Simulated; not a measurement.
System: C$_{6}$H$_{11}$, net charge 0, doublet state. It need not be the lowest isomer of its formula. 
Structure (B3LYP-D3(BJ)/def2-TZVP minimum search):
```xyz
17

C     -0.7058    -0.3394    -0.6211
C     -1.3126     1.0022    -0.8446
C     -1.5639    -1.4424    -0.1057
C      0.7833    -0.4321    -0.4576
C      1.2190     0.0382     0.9083
C      1.9291     1.1340     1.1445
H     -1.4443     1.5545     0.0992
H     -0.6848     1.6274    -1.4841
H     -2.3017     0.9229    -1.3026
H     -2.5409    -1.4527    -0.5959
H     -1.7626    -1.3417     0.9740
H     -1.0966    -2.4196    -0.2491
H      1.1049    -1.4695    -0.6002
H      1.2853     0.1763    -1.2161
H      0.8767    -0.5640     1.7458
H      2.1857     1.4407     2.1506
H      2.2837     1.7628     0.3352
```
Charge 0, spin multiplicity 2.

Total electronic energies in hartree. Cores are frozen in the correlated levels unless marked. UHF or UKS for open shells. No spin-orbit coupling. Non-relativistic unless marked X2C. CBS marks a two-point X^-3 extrapolation of the correlation energy; Hartree-Fock from the larger set. The bracket is a focal-point correction in the basis named.

```
level                                              program  energy (Eh)
-------------------------------------------------  -------  -----------
HF/STO-3G                                          unnamed   -230.76774
B97M-V/def2-TZVPD                                  unnamed   -235.27507
wB97M-V/def2-TZVPD                                 unnamed   -235.13113
MP2/6-31G                                          unnamed   -233.98053
SCS-MP2/6-31G*                                     unnamed   -234.29663
CCSD/6-31G*                                        unnamed   -234.37605
X2C-CCSD(T)/cc-pVTZ-DK                             unnamed   -234.82628
CCSD(T) with core electrons/cc-pwCVTZ              unnamed   -235.04215
RI-MP2/CBS(cc-pVTZ,cc-pVQZ)+[CCSD(T)-MP2]/cc-pVTZ  unnamed    -234.8595
```

Totals of different functionals don't rank their quality; only differences between species are comparable.
